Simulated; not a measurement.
Reactions of CH7InN2, SMILES `NC[NH][InH2]`.

Isolated molecules relaxed with PBE0-D4/def2-TZVP; ΔE leaves out vibrations. CCSD(T)/CBS adds triple-zeta CCSD(T) − MP2 to the extrapolated MP2 energy (def2 sets, frozen cores). This one scheme is used for every species, atoms too. For atomizations the MP2-based limit and the directly extrapolated one differ by several kJ/mol either way, and by 10 to 25 for some Ge, Se and Sn compounds, so smaller differences from it don't rank the levels. Functionals use def2-TZVPP. B3LYP here is the variant with VWN-RPA as its local correlation; programs differ in this. No spin–orbit coupling; open shells (•) take unrestricted orbitals. Spin–orbit coupling would lower the free atoms: a little for C; strongly for In. def2 core potentials past Kr. Bonds to In are less sure, by a few kJ/mol each and by 10 to 20 or more in all where they break to atoms, as the def2 sets lack core-valence functions. One conformer a species, not always the lowest. Close contacts that the SMILES don't draw, and that count in the energies: In···N 2.43 Å in `NC[NH][InH2]`.

```json
{"reaction": "`NC[NH][InH2]` + `FCS` → `FC[S][InH2]` + `NCN`", "PBE-D4 (kJ/mol)": "-59", "B3LYP-D4 (kJ/mol)": "-61", "PBE0-D4 (kJ/mol)": "-61", "ωB97M-V (kJ/mol)": "-55", "CCSD(T)/CBS(def2) (kJ/mol)": "-48"}
{"reaction": "`NC[NH][InH2]` + `BBCC` → `BB[CH2][InH2]` + `CNCN`", "PBE-D4 (kJ/mol)": "28", "B3LYP-D4 (kJ/mol)": "39", "PBE0-D4 (kJ/mol)": "31", "ωB97M-V (kJ/mol)": "37", "CCSD(T)/CBS(def2) (kJ/mol)": "39"}
{"reaction": "`NC[NH][InH2]` + `C=[N][AlH2]` → `C=[N][InH2]` + `NC[NH][AlH2]`", "PBE-D4 (kJ/mol)": "29", "B3LYP-D4 (kJ/mol)": "25", "PBE0-D4 (kJ/mol)": "29", "ωB97M-V (kJ/mol)": "30", "CCSD(T)/CBS(def2) (kJ/mol)": "34"}
{"reaction": "`NC[NH][InH2]` + `C#C[SiH3]` → `[SiH3][InH2]` + `C#CNCN`", "PBE-D4 (kJ/mol)": "66", "B3LYP-D4 (kJ/mol)": "77", "PBE0-D4 (kJ/mol)": "66", "ωB97M-V (kJ/mol)": "88", "CCSD(T)/CBS(def2) (kJ/mol)": "110"}
{"reaction": "`NC[NH][InH2]` → C• + 7 H• + In• + 2 N•", "PBE-D4 (kJ/mol)": "3513", "B3LYP-D4 (kJ/mol)": "3450", "PBE0-D4 (kJ/mol)": "3442", "ωB97M-V (kJ/mol)": "3471", "CCSD(T)/CBS(def2) (kJ/mol)": "3464"}
```

Largest T1 diagnostic: 0.015, for `C=[N][InH2]`.

Wall-clock times of runs on species here (6 to 12 atoms): PBE-D4/def2-TZVPP single point (13 runs), 0.85 to 3.9 s each; PBE0-D4/def2-TZVPP single point (13 runs), 0.85 to 4.1 s each; B97M-V/def2-TZVPP single point (12 runs), 2.4 to 14 s each; wB97M-V/def2-TZVPP single point (13 runs), 3.2 to 16 s each; CCSD(T)/def2-TZVPP single point (13 runs), 6.5 s to 8.6 min each; PBE0-D4/def2-TZVP vibrational analysis (12 runs), 29 s to 3.2 min each. They ran on 2 to 4 threads of various AMD EPYC, Arm Neoverse and Intel Xeon processors (where recorded). Some hosts were shared with other jobs. The program was a development build.
